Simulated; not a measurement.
Consider the redistribution: `S[SiH](S)Cl` + `Cl[SiH]1CBC1` → `S[Si](S)(Cl)Cl` + `B1C[SiH2]C1`.

Calculated with an electronic-structure code (gas phase, PBE0-D4/def2-TZVP geometries, no zero-point term in ΔE). CBS: MP2 limit from def2 TZ/QZ plus the TZ coupled-cluster correction, frozen cores. This one scheme is used for every species. Each species was taken in one conformer, which may not be the lowest.

```csv
species,CCSD(T)/CBS(def2) energy (Eh)
`S[SiH](S)Cl`,-1546.32280
`Cl[SiH]1CBC1`,-853.41289
`S[Si](S)(Cl)Cl`,-2005.55818
`B1C[SiH2]C1`,-394.17615
```

Work out ΔE.

ΔE = (-2005.55818) + (-394.17615) − (-1546.32280) − (-853.41289) = 0.00136 Eh = +3.6 kJ/mol.

Largest T1 diagnostic among the species: 0.012.

The D4 term adds −5.3 kJ/mol with B3LYP and −2.6 kJ/mol with PBE0; it sums over pairs of atoms, weighted by their polarisabilities, and B3LYP, whose exchange is more repulsive, gets the larger term. In def2-TZVPP, CCSD(T) changes the Hartree–Fock value by −13.4 kJ/mol (the triples alone add −2.7 kJ/mol) and MP2 changes it by −16.0 kJ/mol.

B3LYP here is the variant with VWN-RPA as its local correlation; programs differ in this.

Wall-clock times of runs on species here (7 to 11 atoms): PBE0-D4/def2-TZVPP single point (4 runs), 3.5 to 6 s each on 2 to 4 threads; PBE0-D4/def2-TZVP vibrational analysis (2 runs), 2.6 to 3.4 min each on 2 threads. They ran on AMD EPYC 7R13 or Arm Neoverse V1. The hosts were shared with other jobs. The program was a development build.
